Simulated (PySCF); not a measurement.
## Computed properties of C4H6BF, SMILES C1=CCCB1F

C₄H₆BF, SMILES FB1C=CCC1. The structure is a stationary point at TPSSh-D3(BJ)/def2-SVP. This is a generated structure with no PubChem entry under its InChIKey; it may be hypothetical. Other conformers were not sampled. All values are computed for the isolated molecule unless a solvent is named; none is compared with measurement here.

**Structure.** The optimised structure has Cs symmetry. All 30 harmonic modes at TPSSh-D3(BJ)/def2-SVP (PySCF) are real, so it is a minimum. With heavy atoms numbered as in [F:1][B:2]1[CH:3]=[CH:4][CH2:5][CH2:6]1, the shortest bond between them is F1–B2 at 1.338 Å and the longest B2–C6 at 1.583 Å.

**Vibrations.** The strongest infrared lines (harmonic, unscaled, degenerate partners summed) lie at 1433 cm⁻¹ (302 km/mol, B 45 %, H 24 %, C 22 %, F 9 %), 1617 cm⁻¹ (63 km/mol, C 90 %, H 9 %), 1336 cm⁻¹ (54 km/mol, H 39 %, C 29 %, B 26 %). The softest mode is at 94 cm⁻¹ and the zero-point energy is 59.2 kcal/mol.

**Electronic structure.** M06-2X/def2-TZVP (PySCF) places the frontier levels at -9.08 and -0.14 eV, a gap of 8.94 eV, and gives a dipole moment of 2.16 D and a mean polarisability of 56.3 bohr³. PBE/def2-TZVP (PySCF) at the same geometry gives -6.79 and -2.01 eV, so its gap is 4.16 eV narrower. An orbital gap is neither the optical nor the fundamental gap.

**Excitations.** TDA-M06-2X/def2-SVPD (PySCF) has S1 at 5.78 eV (214 nm, f = 0.001, dark); the most intense of the 10 singlets computed lies at 6.68 eV (f = 0.29). T1 (TDA) is at 4.22 eV, 1.56 eV under S1. TDA-PBE/def2-SVPD (PySCF) puts S1 at 5.04 eV. No vertical singlet excitation falls in the visible range (under 3.1 eV).

**NMR.** GIAO shifts at PBE0/pcSseg-1 (PySCF) (non-relativistic, atoms alike by connectivity averaged): ¹³C from 17.8 to 192.6 ppm against TMS; ¹H from 1.3 to 8.4 ppm against TMS; ¹⁹F at -59.2 ppm against CFCl3; ¹¹B at 46.1 ppm against BF3.
